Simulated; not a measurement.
Consider the substitution at a C–N bond: `BN([SiH3])CC` + `CCO` → `CCOCC` + `BN[SiH3]`.

Isolated molecules relaxed with PBE0-D4/def2-TZVP; ΔE leaves out vibrations. CCSD(T)/CBS adds triple-zeta CCSD(T) − MP2 to the extrapolated MP2 energy (def2 sets, frozen cores). Functionals use def2-TZVPP. B3LYP here is the variant with VWN-RPA as its local correlation; programs differ in this. Each species was taken in one conformer, which may not be the lowest.

`BN([SiH3])CC`:

Cartesian coordinates in Å:
```
B 1.786 -0.591 0.181
N 0.497 -0.301 -0.272
Si -0.537 -1.511 -0.997
C -0.049 1.056 -0.173
C -0.831 1.276 1.108
H 2.459 0.295 0.631
H 2.199 -1.712 0.110
H -0.847 -1.115 -2.398
H 0.151 -2.820 -0.964
H -1.831 -1.594 -0.265
H 0.781 1.764 -0.229
H -0.691 1.253 -1.040
H -1.236 2.290 1.142
H -1.665 0.575 1.190
H -0.184 1.135 1.977
```

`CCO`:

```xyz
9

C     0.254    0.249    0.841
C    -0.370    0.176   -0.536
O     0.319   -0.699   -1.405
H    -0.274    0.971    1.469
H     1.302    0.550    0.773
H     0.210   -0.722    1.345
H    -0.335    1.155   -1.019
H    -1.429   -0.106   -0.457
H     0.322   -1.574   -1.010
```

`CCOCC`:

Z-matrix (Å, degrees):
```
C
C 1 1.508
H 1 1.092 2 110.6
H 1 1.092 2 110.5 3 119.8
H 1 1.092 2 110.4 3 -120.2
O 2 1.406 1 108.5 3 -59.7
H 2 1.099 1 110.0 3 178.7
H 2 1.102 1 110.6 3 60.6
C 6 1.407 2 114.3 1 173.9
C 9 1.516 6 113.9 2 74.1
H 9 1.101 6 109.8 2 -49.9
H 9 1.093 6 105.6 2 -165.4
H 10 1.092 9 110.4 6 55.3
H 10 1.092 9 112.1 6 -65.6
H 10 1.093 9 110.0 6 174.8
```

`BN[SiH3]`:

Z-matrix (Å, degrees):
```
Si
N 1 1.745
H 1 1.487 2 110.4
H 1 1.480 2 107.6 3 -120.5
H 1 1.487 2 110.4 3 119.0
B 2 1.399 1 126.7 3 120.4
H 2 1.011 1 116.7 3 -59.6
H 6 1.198 2 119.6 1 -180.0
H 6 1.198 2 119.0 1 -0.0
```

```
             level  ΔE (kJ/mol)
            B2PLYP         -1.1
             B3LYP         -5.3
SCS-MP2/def2-TZVPP          4.1
      HF/CBS(def2)        -10.5
```

(1) What does CCSD(T)/CBS give? (Best estimate.)

Largest T1 diagnostic among the species: 0.012.

Results:

(1) Computed: +5.4 kJ/mol. The listed levels differ from it by -6.5, -10.7, -1.3, -15.9 kJ/mol.

Leaving LDA and LC-ωPBE aside and taking each functional with its dispersion term where it has one, the values, not all of them listed here, spread over 10.2 kJ/mol, from B97M-V to revPBE-D4. LDA lies +3.8 kJ/mol from PBE without D4. In def2-TZVPP, CCSD(T) changes the Hartree–Fock value by +15.1 kJ/mol (the triples alone add +1.8 kJ/mol) and MP2 changes it by +18.4 kJ/mol.

CCSD(T)/CBS has its own doubt, a few kJ/mol and more with outer-core shells, so smaller differences from it don't rank the levels.

Wall-clock times of runs on species here (9 to 15 atoms): LC-wPBE/def2-TZVPP single point (2 runs), 1.1 to 1.6 s each on 4 threads; revPBE-D4/def2-TZVPP single point (4 runs), 0.85 to 4.6 s each on 2 to 4 threads; PBE0-D4/def2-TZVPP single point (4 runs), 1 to 7 s each on 2 to 4 threads; B97M-V/def2-TZVPP single point (4 runs), 3.7 to 22 s each on 2 to 4 threads; PBE0-D4/def2-TZVP vibrational analysis (4 runs), 32 s to 7.2 min each on 2 to 4 threads; CCSD(T)/def2-TZVPP single point (4 runs), 13 s to 24 min each on 2 to 4 threads. They ran on various Arm Neoverse and Intel Xeon processors (where recorded). Some hosts were shared with other jobs. The program was a development build.
